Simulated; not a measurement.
Program: an electronic-structure code. Geometries: PBE0-D4/def2-TZVP. ΔE: electronic, gas phase. CCSD(T)/CBS is the MP2 limit (def2-TZVPP, def2-QZVPP) plus CCSD(T) − MP2 in def2-TZVPP, frozen cores. This one scheme is used for every species. DFT in def2-TZVPP. B3LYP here is the variant with VWN-RPA as its local correlation; programs differ in this. Elements past krypton have def2 core potentials. For Te outer-core shells are correlated without core-valence functions, which leaves a few kJ/mol of doubt a bond. One conformer a species, not always the lowest.

Reaction (formal exchange of groups at the Si–C bond): `N[SiH2]C(F)[TeH]` + `C=S` → `N[SiH2]C=S` + `FC[TeH]`

```
             level  ΔE (kJ/mol)  difference from CCSD(T)/CBS
            PBE-D4         -7.0                         -3.2
         r2SCAN-D4         -8.5                         -4.7
           PBE0-D4         -7.9                         -4.1
          B3LYP-D4         -7.4                         -3.6
           ωB97X-V         -6.7                         -2.9
           ωB97M-V         -5.4                         -1.6
            B2PLYP         -9.1                         -5.3
               PBE        -10.0                         -6.2
            r2SCAN         -9.3                         -5.5
              PBE0        -10.7                         -6.9
             B3LYP        -12.1                         -8.3
     HF/def2-TZVPP        -14.9                        -11.1
    MP2/def2-TZVPP         -4.6                         -0.8
SCS-MP2/def2-TZVPP         -5.9                         -2.1
   CCSD/def2-TZVPP         -6.0                         -2.2
CCSD(T)/def2-TZVPP         -4.6                         -0.8
     HF/def2-QZVPP        -15.0                        -11.2
    MP2/def2-QZVPP         -4.2                         -0.4
SCS-MP2/def2-QZVPP         -5.7                         -1.9
      HF/CBS(def2)        -15.0                        -11.2
     MP2/CBS(def2)         -3.8                          0.0
    CCSD/CBS(def2)         -5.3                         -1.5
       CCSD(T)/CBS         -3.8                            0
```

Largest T1 diagnostic among the species: 0.016.

In def2-TZVPP, CCSD(T) changes the Hartree–Fock value by +10.3 kJ/mol (the triples alone add +1.4 kJ/mol) and MP2 changes it by +10.3 kJ/mol. The D4 term adds +4.7 kJ/mol with B3LYP and +2.8 kJ/mol with PBE0; it sums over pairs of atoms, weighted by their polarisabilities, and B3LYP, whose exchange is more repulsive, gets the larger term.

CCSD(T)/CBS has its own doubt, a few kJ/mol and more with outer-core shells, so smaller differences from it don't rank the levels.

Wall times of runs on species here (4 to 11 atoms): PBE-D4/def2-TZVPP single point (4 runs), 0.7 to 4.8 s each on 2 threads; B97M-V/def2-TZVPP single point (3 runs), 2.3 to 11 s each on 2 threads; r2SCAN-D4/def2-TZVPP single point (4 runs), 1.4 to 9.5 s each on 2 threads; MP2/def2-QZVPP single point (3 runs), 7.5 to 27 s each on 2 threads, plus one NVIDIA H100 GPU for one of the runs; PBE0-D4/def2-TZVP relaxation (4 runs), 3.9 to 65 s each on 2 threads, plus one NVIDIA H100 GPU for one of the runs; CCSD(T)/def2-TZVPP single point (4 runs), 1.8 to 87 s each on 2 threads, plus one NVIDIA H100 GPU for one of the runs. They ran on various AMD EPYC, Arm Neoverse and Intel Xeon processors. The hosts and some GPUs were shared, so the times are rough. The program was a development build.
